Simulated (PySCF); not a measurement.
Species: C7H5BrF2.
Atom-mapped SMILES: `[F:1][CH:2]([F:3])[c:4]1[cH:5][cH:6][cH:7][cH:8][c:9]1[Br:10]` (hydrogens: H11 on C2; H12 on C5; H13 on C6; H14 on C7; H15 on C8)

A GFN2-xTB structure was refined with PySCF, PBE0-D3(BJ)/def2-SVP geometry optimisation, gas phase. Its GFN2-xTB values:

| coordinate | GFN2-xTB |
| --- | --- |
| F1–C2 | 1.358 Å |
| C2–C4 | 1.505 Å |
| C2–H11 | 1.099 Å |
| C4–C5 | 1.391 Å |
| C4–C9 | 1.390 Å |
| C5–C6 | 1.382 Å |
| C5–H12 | 1.080 Å |
| C6–C7 | 1.385 Å |
| C6–H13 | 1.079 Å |
| C7–C8 | 1.383 Å |
| C7–H14 | 1.079 Å |
| C8–C9 | 1.386 Å |
| C8–H15 | 1.079 Å |
| C9–Br10 | 1.905 Å |
| F1–C2–F3 | 105.7° |
| C2–C4–C5 | 117.9° |
| C2–C4–C9 | 123.3° |
| C4–C9–C8 | 120.8° |
| C4–C9–Br10 | 121.5° |
| C5–C4–C9 | 118.7° |
| C7–C8–C9 | 119.8° |
| C8–C9–Br10 | 117.8° |
| F1–C2–C4–C5 | -57° |

Question: How do these coordinates change at the PBE0-D3(BJ)/def2-SVP level?

Answer: 
```json
{"coordinate": "C9–Br10", "PBE0-D3(BJ)/def2-SVP (Å or °)": "1.891", "change": "-0.014"}
{"coordinate": "C7–H14", "PBE0-D3(BJ)/def2-SVP (Å or °)": "1.092", "change": "+0.013"}
{"coordinate": "C6–H13", "PBE0-D3(BJ)/def2-SVP (Å or °)": "1.092", "change": "+0.013"}
{"coordinate": "C8–H15", "PBE0-D3(BJ)/def2-SVP (Å or °)": "1.091", "change": "+0.012"}
{"coordinate": "C5–H12", "PBE0-D3(BJ)/def2-SVP (Å or °)": "1.091", "change": "+0.011"}
{"coordinate": "C7–C8", "PBE0-D3(BJ)/def2-SVP (Å or °)": "1.393", "change": "+0.010"}
{"coordinate": "C5–C6", "PBE0-D3(BJ)/def2-SVP (Å or °)": "1.392", "change": "+0.010"}
{"coordinate": "C4–C9", "PBE0-D3(BJ)/def2-SVP (Å or °)": "1.399", "change": "+0.009"}
{"coordinate": "C6–C7", "PBE0-D3(BJ)/def2-SVP (Å or °)": "1.393", "change": "+0.008"}
{"coordinate": "C8–C9", "PBE0-D3(BJ)/def2-SVP (Å or °)": "1.393", "change": "+0.007"}
{"coordinate": "F1–C2", "PBE0-D3(BJ)/def2-SVP (Å or °)": "1.351", "change": "-0.007"}
{"coordinate": "C4–C5", "PBE0-D3(BJ)/def2-SVP (Å or °)": "1.397", "change": "+0.006"}
{"coordinate": "C2–H11", "PBE0-D3(BJ)/def2-SVP (Å or °)": "1.103", "change": "+0.004"}
{"coordinate": "C2–C4", "PBE0-D3(BJ)/def2-SVP (Å or °)": "1.506", "change": "+0.001"}
{"coordinate": "C2–C4–C5", "PBE0-D3(BJ)/def2-SVP (Å or °)": "120.0", "change": "+2.1"}
{"coordinate": "C2–C4–C9", "PBE0-D3(BJ)/def2-SVP (Å or °)": "121.5", "change": "-1.8"}
{"coordinate": "F1–C2–F3", "PBE0-D3(BJ)/def2-SVP (Å or °)": "107.4", "change": "+1.7"}
{"coordinate": "C4–C9–Br10", "PBE0-D3(BJ)/def2-SVP (Å or °)": "120.7", "change": "-0.8"}
{"coordinate": "C8–C9–Br10", "PBE0-D3(BJ)/def2-SVP (Å or °)": "118.2", "change": "+0.4"}
{"coordinate": "C4–C9–C8", "PBE0-D3(BJ)/def2-SVP (Å or °)": "121.1", "change": "+0.3"}
{"coordinate": "C7–C8–C9", "PBE0-D3(BJ)/def2-SVP (Å or °)": "119.5", "change": "-0.3"}
{"coordinate": "C5–C4–C9", "PBE0-D3(BJ)/def2-SVP (Å or °)": "118.5", "change": "-0.2"}
{"coordinate": "F1–C2–C4–C5", "PBE0-D3(BJ)/def2-SVP (Å or °)": "-16", "change": "+41"}
```

The energy falls by 0.060 eV over 15 energy and gradient evaluations, the largest force component goes from 0.0119 to 1.7e-04 Eh/bohr, and the atoms move by 0.362 Å rms after alignment. Among the bonds, C9–Br10, C6–H13 and C7–H14 change most and about equally (-0.014 to +0.013 Å). Bonds longer at the end by more than 0.005 Å: 10 of 15; shorter: 3. Among the dihedrals that turn most is F3–C2–C4–C9, from -120° to -76°. Rotational constants go from 1098, 817.2, 510.6 to 1116, 864.1, 514.5 MHz.

The run used 183 basis functions and 113 SCF cycles in all. Time: 8.7 min. Hardware: one thread of an Arm Neoverse N1, no GPU (shared host).

No frequency check. One conformer, not necessarily the lowest.
